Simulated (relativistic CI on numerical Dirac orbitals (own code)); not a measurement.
## Radial parameters of Po74+

Method of calculation: Dirac-Coulomb-Breit CI, KLI orbitals optimised for each configuration, model QED, unscaled Slater integrals (own radial code, finite nucleus).

Slater integrals F^k, G^k are unscaled and averaged over j, outside the closed core 1s2; ζ comes from projecting the Hamiltonian with its Breit term on Σ l·s of the shell.

- 2s²2p⁵3s: ζ(2p) = 1.35e+07, G^1(2p,3s) = 177540 cm⁻¹; <r>(2p) = 0.05762, <r^2>(2p) = 0.00408, <r>(3s) = 0.153, <r^2>(3s) = 0.02685 (bohr units).
- 2s²2p⁵3p: ζ(2p) = 1.3499e+07, F^2(2p,3p) = 460660, G^0(2p,3p) = 188980, G^2(2p,3p) = 202670, ζ(3p) = 3.7684e+06 cm⁻¹; <r>(2p) = 0.05764, <r^2>(2p) = 0.004083, <r>(3p) = 0.151, <r^2>(3p) = 0.02653 (bohr units).
- 2s²2p⁵3d: ζ(2p) = 1.3509e+07, F^2(2p,3d) = 585780, G^1(2p,3d) = 548850, G^3(2p,3d) = 317080, ζ(3d) = 513310 cm⁻¹; <r>(2p) = 0.05764, <r^2>(2p) = 0.004084, <r>(3d) = 0.1339, <r^2>(3d) = 0.02062 (bohr units).

Averages of the first 10 configurations, taken without configuration mixing, which lowers the lowest level and can move excited configurations by several eV; other configurations of the list can lie among them:

```
Configuration  Parity  States  Average energy above the lowest level (eV)
       2s²2p⁶    even       1                                         1.0
     2s²2p⁵3s     odd      12                                     11591.1
     2s²2p⁵3p    even      36                                     12241.9
     2s²2p⁵3d     odd      60                                     12765.9
      2s2p⁶3s    even       4                                     13868.2
      2s2p⁶3p     odd      12                                     14511.6
      2s2p⁶3d    even      20                                     15035.8
     2s²2p⁵4s     odd      12                                     16117.7
     2s²2p⁵4p    even      36                                     16385.0
     2s²2p⁵4d     odd      60                                     16596.2
```

Time and hardware: the calculation behind this needed 0.62 s of wall time on one thread (processor not recorded).
